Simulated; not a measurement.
Input (LC-wPBE/def2-TZVPD):

Input:
```yaml
crystal:
  periodic: [false, false, false]
  atoms:
    - {symbol: Re, position_ang: [0.21625911, -0.09152644, -0.10563916]}
    - {symbol: O, position_ang: [1.62850024, -0.68922334, -0.79549666]}
    - {symbol: Cl, position_ang: [0.50393465, 0.92872460, 1.89139570]}
    - {symbol: Cl, position_ang: [-0.85993252, 1.45442051, -1.35610997]}
    - {symbol: Cl, position_ang: [-1.36443947, -1.65501162, 0.30512075]}
basis:
  gaussian:
    orbitals: def2-TZVPD
hamiltonian:
  xc: {name: LC-wPBE}
magnetization: {spin_polarized: true, initial_magnetization: 2}
output: {forces: true}
```

Output:

```
Functional definition: LC-wPBE
integrals: 0.27 GiB planned
1391 factors; their error is unknown
integrals: 0.30 GiB planned
430 factors; integrals over basis functions are off by at most 3.5e-5 eV
mean field: 2.19 GiB planned
mean field evaluation 1: about -41732.6887 eV, gradient 4.7e1 eV
mean field evaluation 2: about -41684.5728 eV, gradient 1.3e2 eV
mean field evaluation 4: about -41740.3400 eV, gradient 4.9e0 eV
mean field evaluation 8: about -41740.4493 eV, gradient 2.1e-1 eV
mean field evaluation 16: about -41740.4358 eV, gradient 2.5e-3 eV
mean field -41740.43579274 eV, -1533.9327226998 hartree, gradient 2.5e-5 eV, S^2 2.011352; 0 other end points of the search recorded, 0 dependent functions left out
the calculation of the forces begins
reference -41740.43579276 eV, -1533.9327227003 hartree; 38, 36 occupied and 183, 185 virtual orbitals, 1391 factors
Total energy: -41740.43579276 eV, -1533.9327227003 hartree
Atom 0 at     0.216259    -0.091526    -0.105639 Å, force     0.893592    -0.378658    -0.437379 eV/Å
Atom 1 at     1.628500    -0.689223    -0.795497 Å, force    -1.499168     0.634504     0.732353 eV/Å
Atom 2 at     0.503935     0.928725     1.891396 Å, force    -0.075276    -0.261536    -0.512394 eV/Å
Atom 3 at    -0.859933     1.454421    -1.356110 Å, force     0.275570    -0.396887     0.322269 eV/Å
Atom 4 at    -1.364439    -1.655012     0.305121 Å, force     0.405283     0.402576    -0.104849 eV/Å
Dipole moment:     0.012371    -0.005236    -0.006043 e Å
```

The spin state was set by rule; other spins were not relaxed.
